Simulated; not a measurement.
`C#CB(F)F` + CH₃OH → `COB(F)F` + `C#C` at 500 K and 1 bar (ligand exchange at a B–C bond).

Computed with an electronic-structure code on PBE0-D4/def2-TZVP structures; ΔE is electronic, products minus reactants. CCSD(T)/CBS is the MP2 limit (def2-TZVPP, def2-QZVPP) plus CCSD(T) − MP2 in def2-TZVPP, frozen cores. This one scheme is used for every species. One conformer a species, not always the lowest.

| species | CCSD(T)/CBS energy (Eh) | H − E (kJ/mol) | S (J/(mol·K)) |
| --- | --- | --- | --- |
| `C#CB(F)F` | -301.15247 | 108.2 | 336.4 |
| CH₃OH | -115.61712 | 157.0 | 265.4 |
| `COB(F)F` | -339.57759 | 174.5 | 363.5 |
| `C#C` | -77.22717 | 90.7 | 225.3 |

H − E and S are ideal-gas, rigid-rotor, harmonic terms from PBE0-D4/def2-TZVP, for one conformer and one mirror image of each species. 1 Eh = 2625.50 kJ/mol, R = 8.31446 J/(mol·K).

Problem. By hand: ΔE, ΔH, ΔS and ΔG.

Solution. ΔE = (-339.57759) + (-77.22717) − (-301.15247) − (-115.61712) = -0.03517 Eh = -92.3 kJ/mol. Δ(H − E) = 174.5 + 90.7 − 108.2 − 157.0 = 0.0, so ΔH = -92.3 kJ/mol. ΔS = 363.5 + 225.3 − 336.4 − 265.4 = -13.0 J/(mol·K). ΔG = -92.3 − 500 × (-13.0)/1000 = -85.8 kJ/mol.

Problem. By hand: the equilibrium constant, and the temperature at which ΔG would vanish if ΔH and ΔS stayed fixed.

Solution. log₁₀ K = −ΔG/(RT ln 10) = 9.0. ΔG = 0 at ΔH/ΔS = 7100 K, far beyond where these terms or the molecules hold.

The number of gas molecules stays the same, so ΔS is small and ΔH decides. A doubt of 5 kJ/mol in ΔE shifts log₁₀ K by 0.5 here. Other conformers and mirror images would add mixing entropy, several J/(mol·K) or more a flexible species. Modes under 60 cm⁻¹, often nearly free rotors, make the harmonic entropy too high. These are equilibria of isolated gas molecules and say nothing of rates. Largest T1 diagnostic: 0.014 (customary marks: 0.02 for closed shells, 0.045 for open ones).

Wall times of runs on species here (4 to 8 atoms): PBE0-D4/def2-TZVPP single point (4 runs), 0.4 to 2.8 s each; PBE0-D4/def2-TZVP relaxation (4 runs), 2.4 to 45 s each; CCSD(T)/def2-TZVPP single point (4 runs), 1.1 s to 1.9 min each; MP2/def2-QZVPP single point (2 runs), 5.5 to 25 s each; PBE0-D4/def2-TZVP vibrational analysis (4 runs), 6 s to 1.9 min each; CCSD(T)/def2-QZVPP single point (2 runs), 10 to 87 s each. They ran on 2 threads (processor not recorded). The program was a development build.
